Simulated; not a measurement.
Results of a calculation; reference values are marked as such.
Species: Bh I. Configuration: [Rn] 5f14 6d7 (not the ground configuration).

Code: a radial shooting solver on a logarithmic mesh with Libxc functionals. Model: scalar-relativistic Kohn-Sham, LDA (Slater exchange, Perdew-Wang correlation), spin-unpolarised, spherical densities, point nucleus.

Energy parts (hartree):
| part | energy |
|---|---|
| total | -41548.9314 |
| kinetic | 53602.7613 |
| electron-nucleus | -109560.2107 |
| Hartree | 15015.4220 |
| exchange-correlation | -606.9040 |

Orbitals (lengths in bohr, moments of r in powers of bohr):
orbital	occ.	eigenvalue (hartree)	<1/r>
1s	2	-6271.906	169.6
2s	2	-1248.697	39.92
2p	6	-962.7763	29.46
3s	2	-329.8993	14.34
3p	6	-253.2054	11.50
3d	10	-203.0409	10.43
4s	2	-91.45771	6.271
4p	6	-66.64438	5.188
4d	10	-47.54486	4.659
4f	14	-29.11784	4.312
5s	2	-22.40257	2.948
5p	6	-14.25575	2.436
5d	10	-7.46493	2.065
5f	14	-1.24984	1.574
6s	2	-3.54308	1.288
6p	6	-1.54130	0.9754
6d	7	-0.12715	0.5634

The highest occupied level is 6d at -3.460 eV. Summed over all electrons, <r^2> = 83.40 bohr^2, which gives a Langevin (diamagnetic) susceptibility term of -66.1 x 10^-6 cm^3/mol.

Time and hardware: the calculation behind this took 0.23 s of wall time on one thread (processor not recorded).
